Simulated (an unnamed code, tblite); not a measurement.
Forces on HfCp*H3 (C10H18Hf) at its PBE-D4/def2-SVP geometry. The state is a singlet with charge 0.

In the def2 sets Hf takes a core potential; there is no spin–orbit coupling. The xTB rows come from tblite. HSE06 is defined as in plane-wave codes, on full-range PBE exchange. Single mean-field runs in def2-TZVP are fitted with def2-universal-jkfit.

GFN2-xTB (tblite), largest force 0.96 eV/Å:

```xyz
29
positions Å, forces eV/Å
Hf   -0.530   -1.251   -1.271   -0.166   -0.368   -0.379
C    -1.347    2.204   -0.958   -0.243    0.562   -0.116
C    -0.578    1.064   -0.356    0.629   -0.447    0.563
C    -1.031    0.193    0.693    0.565    0.011   -0.344
C    -2.416    0.175    1.269   -0.588    0.185    0.407
C     0.057   -0.660    1.075    0.262    0.670   -0.527
C     0.066   -1.657    2.198    0.084   -0.280    0.582
C     1.193   -0.316    0.259   -0.755    0.245    0.190
C     2.556   -0.934    0.374    0.636   -0.155    0.223
C     0.800    0.745   -0.621   -0.538   -0.218    0.420
C     1.660    1.423   -1.647    0.413    0.501   -0.339
H    -1.169    3.139   -0.382   -0.104   -0.483   -0.301
H    -2.437    2.013   -0.957    0.540    0.084    0.071
H    -1.049    2.398   -2.006   -0.076   -0.099    0.527
H    -2.652   -0.798    1.741    0.153    0.500   -0.231
H    -3.186    0.371    0.494    0.410   -0.102    0.346
H    -2.534    0.961    2.047    0.056   -0.407   -0.363
H     0.686   -2.543    1.962   -0.258    0.461    0.072
H     0.486   -1.199    3.121   -0.243   -0.238   -0.463
H    -0.952   -2.021    2.435    0.500    0.246   -0.098
H     2.504   -2.031    0.527   -0.038    0.534   -0.062
H     3.105   -0.512    1.245   -0.261   -0.196   -0.476
H     3.167   -0.755   -0.531   -0.313   -0.035    0.490
H     2.550    0.816   -1.903   -0.452    0.329    0.179
H     2.017    2.409   -1.277   -0.142   -0.523   -0.180
H     1.105    1.617   -2.589    0.227   -0.126    0.483
H    -1.287   -2.698   -0.342    0.001   -0.006   -0.456
H     1.006   -1.755   -2.229   -0.393   -0.173   -0.111
H    -1.790   -0.399   -2.372    0.094   -0.470   -0.107
```

PBE-D4/def2-TZVP (unnamed code), largest force 0.31 eV/Å:

```
Hf 0.005 0.051 0.051
C -0.106 0.157 -0.082
C 0.104 -0.111 0.095
C 0.144 -0.022 -0.086
C -0.195 0.010 0.089
C 0.006 0.128 -0.120
C 0.000 -0.137 0.159
C -0.152 0.066 -0.007
C 0.199 -0.090 0.020
C -0.101 -0.083 0.097
C 0.124 0.109 -0.149
H -0.041 -0.235 -0.138
H 0.285 0.034 0.004
H -0.068 -0.062 0.270
H 0.073 0.255 -0.134
H 0.210 -0.054 0.196
H 0.036 -0.202 -0.200
H -0.160 0.235 0.050
H -0.108 -0.109 -0.235
H 0.267 0.102 -0.076
H 0.007 0.299 -0.044
H -0.149 -0.104 -0.230
H -0.181 -0.048 0.245
H -0.256 0.161 0.076
H -0.097 -0.268 -0.092
H 0.149 -0.059 0.261
H -0.002 -0.008 -0.004
H 0.004 -0.011 -0.013
H 0.003 -0.006 -0.003
```

HSE06-D4/def2-TZVP (unnamed code), largest force 0.56 eV/Å:

```
Hf 0.059 0.186 0.188
C -0.139 0.201 -0.109
C 0.303 -0.339 0.263
C 0.420 -0.055 -0.259
C -0.267 0.032 0.134
C 0.033 0.365 -0.365
C 0.003 -0.181 0.211
C -0.468 0.180 -0.020
C 0.268 -0.116 0.036
C -0.318 -0.250 0.282
C 0.169 0.164 -0.193
H -0.072 -0.453 -0.257
H 0.530 0.063 0.007
H -0.127 -0.118 0.503
H 0.135 0.469 -0.250
H 0.391 -0.106 0.359
H 0.076 -0.374 -0.372
H -0.298 0.436 0.087
H -0.202 -0.197 -0.448
H 0.492 0.188 -0.141
H 0.004 0.543 -0.084
H -0.281 -0.186 -0.424
H -0.329 -0.087 0.444
H -0.464 0.289 0.137
H -0.179 -0.492 -0.161
H 0.264 -0.115 0.475
H 0.020 0.027 -0.063
H -0.067 -0.014 0.003
H 0.044 -0.062 0.019
```

Run times (inputs of 29 atoms), on AMD EPYC 7R13: PBE-D4/def2-TZVP single point in the unnamed code, 3.1 s on one NVIDIA H100 GPU, with 2 threads. The hosts and some GPUs were shared, so the times are rough. The unnamed code was a development build.
